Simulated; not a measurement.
Reaction (ligand exchange at the Si–N bond): `C[N]([GeH3])[SiH2]F` + `C[SiH2]N` → `C[SiH2]N[SiH2]F` + `C[NH][GeH3]`

Gas-phase electronic energies from the program, PBE0-D4/def2-TZVP geometries. CBS: MP2 limit from def2 TZ/QZ plus the TZ coupled-cluster correction, frozen cores. Functionals use def2-TZVPP. B3LYP here is the variant with VWN-RPA as its local correlation; programs differ in this. For Ge outer-core shells are correlated without core-valence functions, which leaves a few kJ/mol of doubt a bond. Scalar relativity is left out up to krypton. Each species was taken in one conformer, which may not be the lowest.

```
             level  ΔE (kJ/mol)  difference from CCSD(T)/CBS
            PBE-D4         -0.5                         -1.2
         r2SCAN-D4         -1.3                         -2.0
           PBE0-D4         -1.0                         -1.7
          B3LYP-D4         -0.6                         -1.3
           ωB97X-V         -0.5                         -1.2
           ωB97M-V          0.1                         -0.6
            B2PLYP         -1.2                         -1.9
               PBE         -2.4                         -3.1
            r2SCAN         -1.7                         -2.4
              PBE0         -2.6                         -3.3
             B3LYP         -3.8                         -4.5
     HF/def2-TZVPP         -6.7                         -7.4
    MP2/def2-TZVPP          2.9                          2.2
SCS-MP2/def2-TZVPP          1.1                          0.4
   CCSD/def2-TZVPP          0.0                         -0.7
CCSD(T)/def2-TZVPP          1.2                          0.5
     HF/def2-QZVPP         -6.8                         -7.5
    MP2/def2-QZVPP          2.6                          1.9
SCS-MP2/def2-QZVPP          0.8                          0.1
      HF/CBS(def2)         -6.8                         -7.5
     MP2/CBS(def2)          2.4                          1.7
    CCSD/CBS(def2)         -0.5                         -1.2
       CCSD(T)/CBS          0.7                            0
```

Largest T1 diagnostic among the species: 0.012.

In def2-TZVPP, CCSD(T) changes the Hartree–Fock value by +7.9 kJ/mol (the triples alone add +1.2 kJ/mol) and MP2 changes it by +9.6 kJ/mol. The D4 term adds +3.2 kJ/mol with B3LYP and +1.7 kJ/mol with PBE0; it sums over pairs of atoms, weighted by their polarisabilities, and B3LYP, whose exchange is more repulsive, gets the larger term.

CCSD(T)/CBS has its own doubt, a few kJ/mol and more with outer-core shells, so smaller differences from it don't rank the levels.

Wall-clock times of runs on species here (10 to 13 atoms): PBE-D4/def2-TZVPP single point (4 runs), 2.6 to 7 s each on 2 to 4 threads, plus one NVIDIA H100 GPU for one of the runs; r2SCAN-D4/def2-TZVPP single point (4 runs), 4.6 to 16 s each on 2 to 4 threads, plus one NVIDIA H100 GPU for one of the runs; MP2/def2-QZVPP single point (4 runs), 18 to 35 s each on 2 to 4 threads, plus one NVIDIA H100 GPU for one of the runs; PBE0-D4/def2-TZVP vibrational analysis (3 runs), 96 s to 2.8 min each on 2 threads, plus one NVIDIA H100 GPU for one of the runs. The processor was Arm Neoverse V1 (where recorded). Some hosts and some GPUs were shared, so the times are rough. The program was a development build.
